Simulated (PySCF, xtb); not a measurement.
Ranking isomers of C3H2AlF

3 gas-phase structures of C3H2AlF, found in a search over its isomers (lower ones may exist). Each was relaxed with GFN2-xTB:

A. `[F][Al]1[C]C=[CH]1`, a triplet
B. a triplet given by its coordinates
C. a triplet given by its coordinates

B (Å):

```yaml
atoms:
  - { symbol: C, position_ang: [-2.0529, -1.1024, -1.3490] }
  - { symbol: C, position_ang: [-3.1510, -1.2712, -0.7907] }
  - { symbol: C, position_ang: [-0.8665, -0.9165, -1.9485] }
  - { symbol: Al, position_ang: [-4.8648, -1.5086, 0.1261] }
  - { symbol: F, position_ang: [-6.3076, -2.1575, -0.3979] }
  - { symbol: H, position_ang: [-0.0836, -0.3580, -1.4653] }
  - { symbol: H, position_ang: [-0.6717, -1.3222, -2.9261] }
```

Close contacts (Å): C1–C2 1.24, C1–C3 1.34, C2–Al4 1.96, Al4–F5 1.67, C3–H6 1.08, C3–H7 1.08.

C (Å):

```xyz
7

C    -3.8104   -3.3943   -1.9943
C    -3.2215   -2.3584   -1.6274
C    -2.6347   -1.2693   -1.2384
Al   -1.6121    0.2904   -0.8066
F    -2.0034    1.3158    0.4220
H    -4.2889   -4.2790   -2.2923
H    -0.3631    0.7120   -1.5589
```

Close contacts (Å): C1–C2 1.25, C2–C3 1.30, C3–Al4 1.91, Al4–F5 1.65, C1–H6 1.05, Al4–H7 1.52.

Task: Which do you expect lowest at r2SCAN-D4/def2-SVP, and how would the others follow?

Result: Calculated order at r2SCAN-D4/def2-SVP: B (0.000), C (0.483), A (0.629) eV.

Energies above the lowest of each column, in eV; the last columns are at PBE0-D3(BJ)/def2-SVP geometries and were run for some of them only (a dash: not run or not comparable):

```csv
structure,GFN2-xTB,HF/STO-3G,r2SCAN-D4/def2-SVP,PBE0-D3(BJ)/def2-SVP
B,0.000,0.737,0.000,0.000
C,0.151,0.000,0.483,0.564
A,0.707,0.476,0.629,–
```

PBE0-D3(BJ)/def2-SVP puts B lowest of those it was run on; HF/STO-3G picks C. Some further structures that were screened fall inside this span and aren't listed. Frequencies (GFN2-xTB) were run for B alone. Open shells are spin-unrestricted, some with notable spin contamination.

Programs: PySCF 2.14.0, xtb 6.7.1.

Wall times with 7 atoms in the input: PySCF (10 runs), 0.95 s to 3.7 min each. They ran on 2 threads of Arm Neoverse V1. The hosts were shared with other jobs, which can slow a run.
